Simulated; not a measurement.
The californium ion Cf4+, configuration [Hg] 5f8 6p5 7s1 (not the ground configuration). Method: scalar-relativistic Kohn-Sham, r2SCAN, spin-polarised, spherical densities, finite nucleus; open shells are filled with parallel spins first (spin-orbit coupling, left out, can overturn this in heavy ions); meta-GGA in the generalised Kohn-Sham scheme; Fermi nuclear charge, rms radius 5.84 fm (estimated from 0.836 A^(1/3) + 0.57 fm); computed with a radial shooting solver on a logarithmic mesh with Libxc functionals.

Radial electron density D(r) = 4 pi r^2 rho(r):

| r (bohr) | D(r) (e/bohr) | spin D(r) |
|---|---|---|
| 0.000815 | 24.09 | 0.00117 |
| 0.0009488 | 29.07 | 0.00140 |
| 0.001113 | 35.24 | 0.00169 |
| 0.001296 | 42.08 | 0.00200 |
| 0.001509 | 49.92 | 0.00234 |
| 0.001771 | 59.29 | 0.00275 |
| 0.002061 | 69.21 | 0.00317 |
| 0.0024 | 80.01 | 0.00360 |
| 0.002816 | 92.07 | 0.00407 |
| 0.003279 | 103.8 | 0.00450 |
| 0.003848 | 115.9 | 0.00493 |
| 0.004479 | 126.4 | 0.00529 |
| 0.005214 | 135.1 | 0.00562 |
| 0.006119 | 141.7 | 0.00596 |
| 0.007124 | 144.6 | 0.00638 |
| 0.008293 | 144.1 | 0.00706 |
| 0.009732 | 140.1 | 0.00835 |
| 0.01133 | 134.4 | 0.0105 |
| 0.01319 | 128.8 | 0.0138 |
| 0.01548 | 125.9 | 0.0189 |
| 0.01802 | 128.8 | 0.0250 |
| 0.02098 | 138.8 | 0.0317 |
| 0.02462 | 156.2 | 0.0372 |
| 0.02866 | 175.4 | 0.0384 |
| 0.03336 | 190.9 | 0.0332 |
| 0.03915 | 196.5 | 0.0205 |
| 0.04558 | 188.9 | 0.00624 |
| 0.05306 | 172.9 | 0.000868 |
| 0.06227 | 158.1 | 0.0232 |
| 0.07249 | 156.8 | 0.0895 |
| 0.08507 | 170.9 | 0.219 |
| 0.09903 | 187.6 | 0.404 |
| 0.1153 | 189.9 | 0.653 |
| 0.1353 | 168.8 | 0.998 |
| 0.1575 | 138.7 | 1.40 |
| 0.1834 | 121.5 | 1.79 |
| 0.2152 | 127.7 | 1.97 |
| 0.2505 | 140.7 | 1.69 |
| 0.2916 | 136.7 | 0.969 |
| 0.3422 | 107.9 | 0.187 |
| 0.3984 | 74.64 | 0.0538 |
| 0.4638 | 54.29 | 0.895 |
| 0.5443 | 48.79 | 2.71 |
| 0.6336 | 47.43 | 4.70 |
| 0.7376 | 41.64 | 6.26 |
| 0.8656 | 31.95 | 7.03 |
| 1.008 | 23.58 | 6.82 |
| 1.173 | 17.48 | 5.79 |
| 1.377 | 12.47 | 4.17 |
| 1.603 | 8.275 | 2.66 |
| 1.881 | 4.708 | 1.55 |
| 2.189 | 2.492 | 1.02 |
| 2.549 | 1.293 | 0.756 |
| 2.991 | 0.6613 | 0.523 |
| 3.482 | 0.3226 | 0.295 |
| 4.054 | 0.1260 | 0.122 |
| 4.757 | 0.03304 | 0.0328 |
| 5.538 | 0.006196 | 0.00618 |
| 6.447 | 0.0007409 | 0.000741 |

D(r) has 4 maxima, at r = 0.00753, 0.0385, 0.109, 0.265 bohr, and minima at 0.0156, 0.0680, 0.189 bohr, inside which lie 1.82, 10.73, 30.15 electrons.

Timing: the calculation behind this took 0.3 s on one thread (processor not recorded).
